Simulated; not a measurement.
Reactions of `B[O][AlH][NH2]`.

Program: an electronic-structure code. Geometries: PBE0-D4/def2-TZVP. ΔE: electronic, gas phase. CBS: MP2 limit from def2 TZ/QZ plus the TZ coupled-cluster correction, frozen cores. This one scheme is used for every species, atoms too. Open shells (•) are unrestricted, without spin–orbit coupling. Spin–orbit coupling would lower the free atoms: a little for Al, B, O. Bonds to Br are less sure, by a few kJ/mol each and by 10 to 20 or more in all where they break to atoms, as the def2 sets lack core-valence functions. Scalar relativity is left out up to krypton. Each species was taken in one conformer, which may not be the lowest.

Problem. Order these by ΔE at CCSD(T)/CBS, lowest first. (Best estimate.)
A. `B[O][AlH][NH2]` + `COC(=N)Cl` → `C[O][AlH][NH2]` + `BOC(=N)Cl`
B. `B[O][AlH][NH2]` + `C[SiH2]C` → `C[SiH](C)[AlH][NH2]` + `BO`
C. `B[O][AlH][NH2]` + HBr → `[NH2][AlH][Br]` + `BO`
D. `B[O][AlH][NH2]` + `O[SiH](F)CS` → `B[O][AlH][CH2]S` + `N[SiH](O)F`
E. `B[O][AlH][NH2]` → Al• + B• + 5 H• + N• + O•
F. `B[O][AlH][NH2]` → `OB[NH][AlH2]`
G. `B[O][AlH][NH2]` + `C=NC=N` → `C=[N][AlH][NH2]` + `BOC=N`
H. `B[O][AlH][NH2]` + `OC(F)Cl` → `BOC(F)Cl` + `[NH2][AlH][OH]`

Solution. C (-0.35 eV), H (+0.17 eV), D (+0.26 eV), F (+0.35 eV), A (+0.44 eV), G (+1.00 eV), B (+1.48 eV), E (+33.69 eV).

Largest T1 diagnostic: 0.018, for Al•.

Wall-clock times of runs on species here (2 to 15 atoms): PBE0-D4/def2-TZVP relaxation (19 runs), 2.5 to 83 s each on 2 to 4 threads; PBE0-D4/def2-TZVP vibrational analysis (15 runs), 3.5 s to 3.9 min each on 2 threads. They ran on various AMD EPYC and Arm Neoverse processors (where recorded). Some hosts were shared, so the times are rough. The program was a development build.
